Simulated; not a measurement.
The cluster Ge₃C₂, relaxed as a triplet with UKS PBE-D4/def2-SVP, starting from the PBE-D4/def2-SVP geometry of the neutral singlet. Force threshold 0.02 eV/Å.

At PBE-D4/def2-SVP a singlet of charge 0 lies 0.33 eV below the triplet, each at its own geometry. The structure comes from a short search, and lower isomers may exist.

Start:

```xyz
5

Ge   -1.2695    1.8283   -0.8948
Ge    1.3694   -1.8261    0.9151
Ge   -1.1732   -0.6626   -0.0197
C     0.8943   -0.1884    0.2530
C     0.1789    0.8488   -0.2536
```

```tsv
step	energy (eV)	largest force component (eV/Å)	SCF passes
1	-171574.8431	3.622	23
2	-171575.2143	1.296	29
3	-171575.4062	0.704	29
4	-171575.4192	0.224	25
5	-171575.4206	0.015	24
```

Force components are those of the run's own axes.

End:

Cartesian coordinates in Å:
```
Ge -1.348 1.685 -0.862
Ge 1.099 -1.854 0.868
Ge -1.109 -0.755 0.025
C 1.021 -0.033 0.226
C 0.337 0.957 -0.257
```

By distances, no bond broke or formed. The bond that changes most is Ge2–Ge3, from 2.95 to 2.61 Å (atoms count from 1).

No frequencies were taken in this run, so the end may be a saddle point.

Run time 8 s (4 threads of Intel Xeon on a shared host).
